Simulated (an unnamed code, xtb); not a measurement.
PBE against PBE0 for C2H8Cl2Si2 (SMILES [SiH3]C([SiH3])C(Cl)Cl), multiplicity 1. Each level is taken at its own relaxed geometries (xtb for GFN2-xTB; the unnamed code for the rest; where no basis is named, def2-TZVP; DFT functionals carry a dispersion term only where D3 is named).

The structure compared is the lowest at PBE0 among those that both levels reach and that pass the checks made (modes over 15 cm⁻¹, clear bonding, no singlet with degenerate open orbitals and, where defined, T1 under 0.022 for singlets or 0.03 for open shells and <S²> within 0.1 of the pure value). Its geometry at PBE:

```xyz
14

Si    -0.2231     1.7477     0.2142
C      0.3900    -0.0600     0.2627
Si    -1.0617    -1.2223     0.6989
C      1.1881    -0.4242    -0.9738
Cl     1.7799    -2.1348    -0.9289
Cl     0.2483    -0.1461    -2.4868
H     -0.4096     2.1975     1.6276
H     -1.5216     1.8648    -0.5117
H      0.8009     2.6172    -0.4460
H      1.0867    -0.1160     1.1195
H     -1.9349    -0.4765     1.6595
H     -1.8550    -1.5615    -0.5167
H     -0.5817    -2.4673     1.3680
H      2.0937     0.1817    -1.0864
```
Charge 0, spin multiplicity 1.

| quantity | GFN2-xTB | PBE | PBE0 |
|---|---|---|---|
| mean Cl–C bond (Å) | 1.782 | 1.807 | (withheld) |
| mean C–C bond (Å) | 1.499 | 1.516 | (withheld) |
| mean C–H bond (Å) | 1.094 | 1.101 | (withheld) |
| mean C–Si bond (Å) | 1.915 | 1.910 | (withheld) |
| mean Si–H bond (Å) | 1.462 | 1.494 | (withheld) |
| highest mode (cm⁻¹) | 2928 | 3046 | (withheld) |
| harmonic zero-point energy (kcal/mol) | 52.71 | 52.92 | (withheld) |

Q: Estimate the withheld PBE0 values from the levels shown.

A: 
- mean Cl–C bond (Å), PBE0: 1.785
- mean C–C bond (Å), PBE0: 1.510
- mean C–H bond (Å), PBE0: 1.093
- mean C–Si bond (Å), PBE0: 1.897
- mean Si–H bond (Å), PBE0: 1.485
- highest mode (cm⁻¹), PBE0: 3136
- harmonic zero-point energy (kcal/mol), PBE0: 54.79

PBE − PBE0: mean Cl–C bond (Å) +0.022; mean C–C bond (Å) +0.006; mean C–H bond (Å) +0.007; mean C–Si bond (Å) +0.013; mean Si–H bond (Å) +0.009; highest mode (cm⁻¹) -90; harmonic zero-point energy (kcal/mol) -1.87.

The ab initio and DFT runs are restricted. Only some starts were tried; other isomers or loose complexes may lie lower. Modes are matched by rank, not by symmetry. 

PBE0 is itself an approximate functional, so these are differences between two approximations. Differences are taken before rounding.
Bonds are judged by distance (1.2 times the sum of covalent radii, 1.32 for bridging hydrogen, 1.5 where pieces are held stiffly; atoms across a flat four-ring of two O, N, S or halogen bridges, and doubly bridged s-block atoms, are not joined).
